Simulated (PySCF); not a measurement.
## Ce(C4H4)2 at several levels of theory

Computed with PySCF 2.14.0 (density fitting, no spin-orbit coupling) at the geometry relaxed with r2SCAN:

```xyz
17
Ce(C4H4)2 (singlet)
Ce   -0.7415   -0.7614    0.0227
C     1.0249   -0.1206    1.5651
C    -0.0169    0.9234    1.6192
C    -0.7955    0.0595    2.5155
C     0.2058   -0.9448    2.4633
H     2.0926   -0.0851    1.3439
H     0.0099    2.0015    1.4533
H    -1.7755    0.1382    2.9980
H     0.3066   -1.9475    2.8922
C     0.8905   -0.0787   -1.6439
C     0.0042   -0.8860   -2.4917
C    -1.0019    0.1132   -2.4396
C    -0.1562    0.9611   -1.5899
H     1.9730   -0.0410   -1.5137
H     0.0753   -1.8767   -2.9529
H    -2.0178    0.1976   -2.8405
H    -0.1192    2.0350   -1.4010
```

```csv
level,basis,state,HOMO (eV),gap (eV),charge on Ce1 (e),population of f-type functions on Ce1 (polarisation alone where 4f lies in the core),dipole about the centre of mass (D),largest force component (eV/Å)
r2SCAN,"Ce lcecp-2-SVP with ECP46, C def2-SVP, H def2-SVP",singlet,–,–,0.87,0.07,4.53,0.03
TPSS,the same,singlet,–,–,0.80,0.07,4.34,0.22
CAM-B3LYP,the same,singlet,–,–,0.83,0.08,4.97,0.25
BP86,the same,singlet,–,–,0.70,0.07,4.10,0.24
M06-L,the same,singlet,–,–,1.06,0.07,4.92,0.36
```

In the lcecp rows the 4f levels are missing from HOMO and gap, and the state counts the valence alone.

Charges are Mulliken's, which hang on the basis. The relaxation used the grid (50, 194), these runs (75, 302) or, all-electron (x2c bases, spin-free X2C Hamiltonian), (99, 590).

Problem. What does r2SCAN with Ce lcecp-2-TZVP with ECP46, C def2-TZVP, H def2-TZVP give here?

Solution. state singlet, charge on Ce1 (e) 1.05, population of f-type functions on Ce1 (polarisation alone where 4f lies in the core) 0.07, dipole about the centre of mass (D) 4.45, largest force component (eV/Å) 0.39. Time: 2.2 min on 4 threads of Arm Neoverse V1 (shared host), from free ions and atoms.

No frequency check is given that shows the relaxed geometry to be a minimum.
